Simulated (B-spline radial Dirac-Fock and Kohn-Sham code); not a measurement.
Calculated with a radial B-spline solver, using Dirac-Fock (average of configuration) total-energy differences with a finite nucleus, the Breit interaction including its frequency dependence, and self-energy and vacuum-polarisation corrections. Free atoms and ions in their tabulated ground configurations, energies from the vacuum level.

Q: Order these levels by binding energy, lowest first.
A. Po²⁺ 5p1/2
B. La²⁺ 4d3/2
C. Hg⁶⁺ 5p1/2
D. Lr⁷⁺ 5f
E. Ag³⁺ 4p3/2
F. Tb⁵⁺ 4d5/2

A: E (108.5 eV), D (122.9 eV), B (128.8 eV), A (160.7 eV), C (177.9 eV), F (231.7 eV).

Q: Order these levels by binding energy, lowest first.
A. Pa 4d3/2
B. Gd⁶⁺ 4s
C. Bh²⁺ 5p1/2
D. Th⁶⁺ 4f7/2
E. Po⁺ 4p3/2
F. Cm⁷⁺ 5s

A: D (410.0 eV), B (486.0 eV), F (494.8 eV), C (557.6 eV), E (737.9 eV), A (756.6 eV).

Q: Order these levels by binding energy, lowest first.
A. Pt⁺ 4f5/2
B. U⁺ 6p1/2
C. Bh⁴⁺ 5f5/2
D. N³⁺ 2s
E. W⁺ 4f7/2
F. Sb⁴⁺ 4d5/2

A: B (41.92 eV), E (46.94 eV), D (75.02 eV), F (83.84 eV), C (87.98 eV), A (89.53 eV).

Q: Order these levels by binding energy, lowest first.
A. Es 3p1/2
B. Bh 3d5/2
C. Rf²⁺ 3d3/2
D. Sc⁶⁺ 1s
E. Rn⁵⁺ 3s
F. Pa⁴⁺ 3d3/2

A: F (3656.7 eV), E (4549.7 eV), D (4620.2 eV), C (5354.1 eV), B (5442.5 eV), A (6571.0 eV).
